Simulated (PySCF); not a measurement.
Si(F)(OH)3 (FH3O3Si), SMILES O[Si](O)(O)F. Heavy atoms are numbered as in [OH:1][Si:2]([OH:3])([OH:4])[F:5]. Hydrogens are named by the atom that carries them.

Coordinates come from a TPSSh-D3(BJ)/def2-SVP optimisation. The values are those of a single conformer.

Calculation: r2SCAN/def2-TZVP run with PySCF.

Atomic charges (e), one atom of each kind:

```json
[
 {"atom": "O1 (OH)", "meta-Löwdin": "-0.76", "Löwdin": "-0.09", "IAO": "…"},
 {"atom": "Si2", "meta-Löwdin": "1.68", "Löwdin": "-0.29", "IAO": "…"},
 {"atom": "F5", "meta-Löwdin": "-0.52", "Löwdin": "-0.01", "IAO": "…"},
 {"atom": "H on O1", "meta-Löwdin": "0.37", "Löwdin": "0.19", "IAO": "…"}
]
```

### Question
Fill in the missing entries. (Estimate from the structure and the level; the computed values follow.)

### Answer

- O1 (OH), IAO: -0.80
- Si2, IAO: 1.81
- F5, IAO: -0.54
- H on O1, IAO: 0.38

Computed Mayer and Wiberg (Löwdin basis) orders of the bonds:
```
bond    Mayer  Wiberg
------  -----  ------
O1–Si2   1.23    1.68
Si2–O3   1.23    1.68
Si2–O4   1.23    1.68
Si2–F5   1.07    1.65
```
